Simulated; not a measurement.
Reactions of C₂H₅AlGe, SMILES `C#[C][AlH][GeH3]`.

Isolated molecules relaxed with PBE0-D4/def2-TZVP; ΔE leaves out vibrations. CBS: MP2 limit from def2 TZ/QZ plus the TZ coupled-cluster correction, frozen cores. This one scheme is used for every species. Functionals use def2-TZVPP. def2 core potentials past Kr. For Ge, In outer-core shells are correlated without core-valence functions, which leaves a few kJ/mol of doubt a bond. Scalar relativity is left out up to krypton. Each species was taken in one conformer, which may not be the lowest.

| reaction | PBE-D4 (kcal/mol) |
| --- | --- |
| `C#[C][AlH][GeH3]` + `C[S][GeH3]` → `[GeH3][S][GeH3]` + `C#[C][AlH][CH3]` | -16.5 |
| `C#[C][AlH][GeH3]` + `B[CH2][GeH2][Cl]` → `B[CH2][AlH][GeH3]` + `C#[C][GeH2][Cl]` | 3.7 |
| `C#[C][AlH][GeH3]` + `[F][InH2]` → `[F][InH][GeH3]` + `C#[C][AlH2]` | -5.1 |
| `C#[C][AlH][GeH3]` + `N=CO` → `C#COC=N` + `[AlH2][GeH3]` | 39.1 |
| `C#[C][AlH][GeH3]` + `CO[SiH](O)F` → `O[SiH](F)[O][GeH3]` + `C#[C][AlH][CH3]` | -22.3 |
| `C#[C][AlH][GeH3]` + `O=CO` → `O=C[O][GeH3]` + `C#[C][AlH2]` | 3.1 |

Give the CCSD(T)/CBS values in the same order. (An estimate is asked.)

Computed: -18.8, 5.3, -6.6, 44.3, -26.7, -0.5 kcal/mol.

Largest T1 diagnostic: 0.016, for `[F][InH2]`.

Wall times of runs on species here (4 to 12 atoms): PBE-D4/def2-TZVPP single point (17 runs), 0.9 to 3.8 s each; PBE0-D4/def2-TZVP vibrational analysis (16 runs), 18 s to 11 min each. They ran on 2 to 4 threads of various AMD EPYC, Arm Neoverse and Intel Xeon processors (where recorded). Some hosts were shared, so the times are rough. The program was a development build.
